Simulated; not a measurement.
Values are calculated unless marked as measured or tabulated.
Species: Nb V. Configuration: [Ar] 3d10 4s1.75 4p6 4d1 4f0.25 (fractional occupations, a model configuration). Code: a radial shooting solver on a logarithmic mesh with Libxc functionals. Model: scalar-relativistic Kohn-Sham, BP86, spin-polarised, spherical densities, point nucleus; open shells are filled with parallel spins first (spin-orbit coupling, left out, can overturn this in heavy ions).

Radial electron density D(r) = 4 pi r^2 rho(r):

r (bohr),D(r) (e/bohr),spin D(r)
0.002501,3.880,0.00134
0.003336,6.276,0.00215
0.004449,9.923,0.00338
0.005934,15.22,0.00511
0.007851,22.19,0.00730
0.01047,31.05,0.00983
0.01397,40.51,0.0119
0.01863,48.34,0.0123
0.02465,51.71,0.00970
0.03287,49.53,0.00385
0.04384,44.74,-0.00108
0.05848,44.68,0.00398
0.07737,53.25,0.0251
0.1032,62.97,0.0555
0.1376,59.11,0.0791
0.1836,44.10,0.116
0.2429,39.38,0.198
0.324,47.01,0.234
0.4321,42.54,0.0892
0.5763,23.15,0.0102
0.7625,11.42,0.345
1.017,9.942,0.870
1.356,7.337,0.994
1.809,2.877,0.672
2.394,0.6572,0.307
3.193,0.1322,0.113
4.258,0.03983,0.0395
5.68,0.008247,0.00825
7.515,0.0006757,0.000676

D(r) has 3 maxima, at r = 0.0254, 0.112, 0.354 bohr, and minima at 0.0510, 0.228 bohr, inside which lie 2.03, 11.10 electrons.

The calculation behind this took 0.26 s of wall time on one thread (processor not recorded).
